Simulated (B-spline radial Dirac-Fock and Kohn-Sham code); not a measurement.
## Form factor and incoherent scattering function of Ni⁴⁺

System: Ni⁴⁺, [Ar] 3d6, inside a Watson sphere of charge -4 and radius 1.8 Å (a model of the Madelung potential; inside it an electron's potential energy is raised by 32.0 eV).

The computed values come from a B-spline atomic structure program: Dirac-Fock densities. f₀ is the Fourier transform of the spherical electron density, S the Waller-Hartree incoherent function, and s = sin θ/λ.

```
s (Å⁻¹)      f₀       S
      0  24.000   0.000
   0.05  23.801   0.203
    0.1  23.222   0.784
   0.15  22.313   1.663
    0.2  21.147   2.738
   0.25  19.806   3.911
    0.3  18.375   5.106
   0.35  16.927   6.271
    0.4  15.521   7.379
   0.45  14.201   8.416
    0.5  12.994   9.380
    0.6  10.964  11.093
    0.7   9.437  12.541
    0.8   8.330  13.752
    0.9   7.536  14.758
      1   6.953  15.599
    1.1   6.501  16.312
    1.2   6.123  16.930
    1.4   5.459  17.969
    1.6   4.830  18.831
    1.8   4.222  19.558
      2   3.658  20.167
    2.5   2.550  21.263
      3   1.881  21.932
    3.5   1.514  22.369
      4   1.306  22.686
      5   1.069  23.143
      6   0.892  23.453
```

f₀ starts at the number of electrons, 24, and has fallen to half at s ≈ 0.55 Å⁻¹. The sum of ⟨r²⟩ over the electrons is 10.88 bohr².
